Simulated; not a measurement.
Reactions of C7H16S (`CCCCCCCS`).

Calculated with an electronic-structure code (gas phase, PBE0-D4/def2-TZVP geometries, no zero-point term in ΔE). CCSD(T)/CBS adds triple-zeta CCSD(T) − MP2 to the extrapolated MP2 energy (def2 sets, frozen cores). This one scheme is used for every species. Each species was taken in one conformer, which may not be the lowest.

Order these by ΔE at CCSD(T)/CBS, lowest first. (Estimate.)
A. `CCCCCCCS` + tert-butanol → `CCCCOC(C)(C)C` + `CCCS`
B. `CCCCCCCS` + silanol → `[SiH3]OCCS` + `CCCCC`
C. `CCCCCCCS` + CH₃OH → `CCCOC` + `CCCCS`
D. `CCCCCCCS` + `CCCCCC` → `CCCCCCCCCCCC` + CH₃SH
E. `CCCCCCCS` + H₂ → `CCCCCCC` + H₂S

E (-0.73 eV), D (+0.05 eV), C (+0.25 eV), A (+0.35 eV), B (+0.44 eV).

Largest T1 diagnostic: 0.011, for `[SiH3]OCCS`.

Wall-clock times of runs on species here: PBE0-D4/def2-TZVP vibrational analysis (8 runs), 0.15 s to 4.7 min each. They ran on 2 to 4 threads of Arm Neoverse V1 or Intel Xeon 6975P-C (where recorded). Some shared hosts; development build.
